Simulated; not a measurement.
A set of 12 reactions (ligand exchange), with CCSD(T)/CBS values in kJ/mol:

```
                                                                    reaction      ΔE
                  `OCSC[SiH3]` + `[OH][Mg][F]` → `[F][Mg][O][SiH3]` + `CSCO`  -126.6
  `O[Si@H](F)[Si@H](O)F` + `CN[SiH2]O` → `CN([SiH2]O)[SiH](O)F` + `O[SiH2]F`  -113.2
        `[SiH3][BH][GaH2]` + `CO[SiH2]S` → `CO[SiH2]S[SiH3]` + `[BH2][GaH2]`   -73.9
                               `[CH3][Sn][OH]` + NH₃ → `[NH2][Sn][OH]` + CH₄   -75.0
                    `[SiH3]CC=S` + `[SH][GeH3]` → `[SiH3][S][GeH3]` + `CC=S`   -63.0
                 `FC[SiH2][SiH3]` + `O=C(O)O` → `O=C(O)O[SiH2][SiH3]` + `CF`  -102.8
                         `BC(=O)CO` + `B1N[SiH2]1` → `BN1B[SiH2]1` + `O=CCO`   -84.6
                            `B[SiH](C)Cl` + `C=C=N` → `BN=C=C` + `C[SiH2]Cl`  -149.0
           `C#C[Se][SiH3]` + `[OH][Mg][F]` → `[F][Mg][O][SiH3]` + `C#C[SeH]`   -56.4
`[SiH3][SiH]1O[SiH2][SiH2]1` + `NBS` → `[SiH3]NBS` + `O1[SiH2][SiH2][SiH2]1`   -40.6
                                 `BC(=O)CO` + `OC(O)O` → `BOC(O)O` + `O=CCO`  -133.9
                       `BOC=N` + `O[SiH2][GeH3]` → `BO[SiH2][GeH3]` + `N=CO`   -28.6
```

Program: an electronic-structure code. Geometries: PBE0-D4/def2-TZVP. ΔE: electronic, gas phase. CCSD(T)/CBS is the MP2 limit (def2-TZVPP, def2-QZVPP) plus CCSD(T) − MP2 in def2-TZVPP, frozen cores. This one scheme is used for every species. DFT in def2-TZVPP. B3LYP here is the variant with VWN-RPA as its local correlation; programs differ in this. Elements past krypton have def2 core potentials. For Ga, Ge, Mg, Se, Sn outer-core shells are correlated without core-valence functions, which leaves a few kJ/mol of doubt a bond. Scalar relativity is left out up to krypton. Each species was taken in one conformer, which may not be the lowest. Close contacts that the SMILES don't draw, and that count in the energies: O···B 1.73 Å in `BC(=O)CO`.

Give the mean, mean absolute and largest difference (level minus CCSD(T)/CBS, kJ/mol) for: r2SCAN-D4, B3LYP-D4, ωB97X-V, ωB97M-V, PBE, r2SCAN, PBE0, HF/def2-TZVPP, SCS-MP2/def2-TZVPP, CCSD/def2-TZVPP, HF/def2-QZVPP, SCS-MP2/def2-QZVPP, HF/CBS(def2), CCSD/CBS(def2). (Best estimate.)

The calculation gave: 
| level | mean | mean absolute | largest |
| --- | --- | --- | --- |
| r2SCAN-D4 | 1.9 | 5.1 | -9.8 |
| B3LYP-D4 | -0.6 | 4.4 | -11.6 |
| ωB97X-V | 2.1 | 2.7 | 7.9 |
| ωB97M-V | 0.8 | 2.5 | 5.4 |
| PBE | 10.7 | 12.7 | 34.2 |
| r2SCAN | 2.0 | 5.2 | -10.3 |
| PBE0 | 6.9 | 8.3 | 21.7 |
| HF/def2-TZVPP | -12.9 | 13.2 | -37.3 |
| SCS-MP2/def2-TZVPP | -4.4 | 4.7 | -10.8 |
| CCSD/def2-TZVPP | -1.0 | 3.0 | -7.2 |
| HF/def2-QZVPP | -14.0 | 14.3 | -38.4 |
| SCS-MP2/def2-QZVPP | -4.9 | 5.0 | -10.6 |
| HF/CBS(def2) | -14.1 | 14.4 | -38.6 |
| CCSD/CBS(def2) | -1.2 | 1.7 | -4.7 |

The largest T1 diagnostic in the set is 0.017, for `BN=C=C` (customary mark 0.02).

CCSD(T)/CBS is a level of theory with its own doubt, and the functionals carry their triple-zeta basis error, so these figures describe this set and don't rank the functionals.

Wall times of runs on species here (4 to 15 atoms): PBE0-D4/def2-TZVPP single point (44 runs), 0.25 to 7.5 s each on 2 to 4 threads, plus one NVIDIA H100 GPU for 2 of the runs; r2SCAN-D4/def2-TZVPP single point (44 runs), 0.6 to 9.1 s each on 2 to 4 threads, plus one NVIDIA H100 GPU for 2 of the runs; B97M-V/def2-TZVPP single point (38 runs), 1 to 17 s each on 2 to 4 threads; MP2/def2-QZVPP single point (36 runs), 3.3 to 39 s each on 2 to 4 threads, plus one NVIDIA H100 GPU for 2 of the runs; PBE0-D4/def2-TZVP relaxation (44 runs), 0.85 to 86 s each on 2 to 4 threads, plus one NVIDIA H100 GPU for 3 of the runs; PBE0-D4/def2-TZVP vibrational analysis (38 runs), 1.7 s to 3.9 min each on 2 to 4 threads, plus one NVIDIA H100 GPU for one of the runs. They ran on various AMD EPYC, Arm Neoverse and Intel Xeon processors (where recorded). Some hosts and some GPUs were shared with other jobs. The program was a development build.
